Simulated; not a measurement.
Compare A (`OC(F)(CF)CF`) with its isomer B (`CCOC(F)(F)F`).

Program: an electronic-structure code. Geometries: PBE0-D4/def2-TZVP. ΔE: electronic, gas phase. CCSD(T)/CBS adds triple-zeta CCSD(T) − MP2 to the extrapolated MP2 energy (def2 sets, frozen cores). Functionals use def2-TZVPP. B3LYP here is the variant with VWN-RPA as its local correlation; programs differ in this. One conformer a species, not always the lowest.

(1) Which is lower in electronic energy at CCSD(T)/CBS, and by how much? (Estimate.)

(2) Give E(B) − E(A) in kcal/mol with PBE-D4, CCSD/def2-TZVPP, B2PLYP, r2SCAN-D4, LDA (SPW92), B3LYP-D4, HF/def2-TZVPP. (Estimate.)

(3) Does the order hold for the free energy at 298.15 K (harmonic terms from PBE0-D4)? (Best estimate.)

Largest T1 diagnostic: 0.011.

Answers

(1) Computed: B, by 12.3 kcal/mol.

(2) The program gave: PBE-D4 -13.4, CCSD/def2-TZVPP -13.8, B2PLYP -13.6, r2SCAN-D4 -15.6, LDA (SPW92) -15.7, B3LYP-D4 -12.8, HF/def2-TZVPP -17.0. None reverses the order clearly.

(3) Computed: Yes: G(B) − G(A) = -13.1 kcal/mol, for one conformer each. Modes under 60 cm⁻¹, often nearly free rotors, make the harmonic entropy too high.

From BLYP to BHLYP (50 % exact exchange), in def2-TZVPP and without D4, E(B) − E(A) moves by −2.2 kcal/mol. At CCSD(T), def2-SVP lies −6.4 kcal/mol from the extrapolated value and def2-TZVPP −1.4 kcal/mol.

Wall-clock times of runs on species here: CCSD(T)/def2-TZVPP single point (2 runs), 8.5 s to 8.4 min each. They ran on 2 to 4 threads of Arm Neoverse V2 (where recorded), plus one NVIDIA H100 GPU for one of the runs. Some shared hosts and GPUs; development build.
